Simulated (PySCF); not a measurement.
**Electron affinity of Po by level of theory**

Po- [Xe] 4f14 5d10 6s2 6p5 (2P) → Po [Xe] 4f14 5d10 6s2 6p4 (3P), as a difference of total energies. Calculation: PySCF 2.14, in x2c-TZVPPall with one added diffuse shell each of s, p, d, f type (12s8p7d4f, 99 functions); the spin-free X2C one-electron Hamiltonian (Gaussian nucleus). Correlated levels: valence: [Xe] 4f14 5d10 frozen. The calculations carry no spin-orbit coupling.

```csv
method,electron affinity (eV)
UHF,0.932
MP2 (valence),1.697
SCS-MP2 (valence),1.697
CCSD (valence),1.715
CCSD(T) (valence),1.776
```

Task: How much does correlation contribute at CCSD(T) (valence)?

Result: 1.776 − (0.932) = 0.844 eV, measured against UHF.

Spin-orbit coupling is strong in these open shells (close to jj coupling). The scalar numbers leave it out and a first-order estimate fails, so it can dominate the gap to the real levels.
